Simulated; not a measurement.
Ti3+, configuration [Ar] 4p1 (not the ground configuration).

Method: scalar-relativistic Kohn-Sham, RPBE, spin-polarised, spherical densities, finite nucleus; open shells are filled with parallel spins first; Fermi nuclear charge, rms radius 3.5921 fm; computed with a radial shooting solver on a logarithmic mesh with Libxc functionals.

Energy parts (hartree):
total: -851.41706
kinetic: 858.69934
electron-nucleus: -1995.07988
Hartree: 325.86245
exchange-correlation: -40.89897

Orbitals (lengths in bohr, moments of r in powers of bohr; <r^-3> diverges for s and p1/2):
[
 {"orbital": "1s up", "occ.": "1", "eigenvalue (hartree)": "-180.5266", "<r^-3>": "-"},
 {"orbital": "1s down", "occ.": "1", "eigenvalue (hartree)": "-180.5246", "<r^-3>": "-"},
 {"orbital": "2s up", "occ.": "1", "eigenvalue (hartree)": "-21.37394", "<r^-3>": "-"},
 {"orbital": "2s down", "occ.": "1", "eigenvalue (hartree)": "-21.37233", "<r^-3>": "-"},
 {"orbital": "2p up", "occ.": "3", "eigenvalue (hartree)": "-17.95486", "<r^-3>": "264.3"},
 {"orbital": "2p down", "occ.": "3", "eigenvalue (hartree)": "-17.95243", "<r^-3>": "264.3"},
 {"orbital": "3s up", "occ.": "1", "eigenvalue (hartree)": "-3.80478", "<r^-3>": "-"},
 {"orbital": "3s down", "occ.": "1", "eigenvalue (hartree)": "-3.79823", "<r^-3>": "-"},
 {"orbital": "3p up", "occ.": "3", "eigenvalue (hartree)": "-2.90347", "<r^-3>": "33.37"},
 {"orbital": "3p down", "occ.": "3", "eigenvalue (hartree)": "-2.89646", "<r^-3>": "33.38"},
 {"orbital": "3d up", "occ.": "0", "eigenvalue (hartree)": "-1.54350", "<r^-3>": "2.925"},
 {"orbital": "3d down", "occ.": "0", "eigenvalue (hartree)": "-1.53507", "<r^-3>": "2.942"},
 {"orbital": "4s up", "occ.": "0", "eigenvalue (hartree)": "-1.10373", "<r^-3>": "-"},
 {"orbital": "4s down", "occ.": "0", "eigenvalue (hartree)": "-1.06518", "<r^-3>": "-"},
 {"orbital": "4p up", "occ.": "1", "eigenvalue (hartree)": "-0.89214", "<r^-3>": "5.012"},
 {"orbital": "5p up", "occ.": "0", "eigenvalue (hartree)": "-0.42857", "<r^-3>": "1.853"},
 {"orbital": "4f up", "occ.": "0", "eigenvalue (hartree)": "-0.39889", "<r^-3>": "0.03097"}
]

The highest occupied level is 4p up at -24.276 eV. The configuration is held as typed, so some empty levels lie below it. The spin density at the nucleus is -0.04233 e/bohr^3 (1s -0.05975, 2s 0.00762, 3s 0.00980).

The run behind this needed 0.17 s of wall time on one thread (processor not recorded).
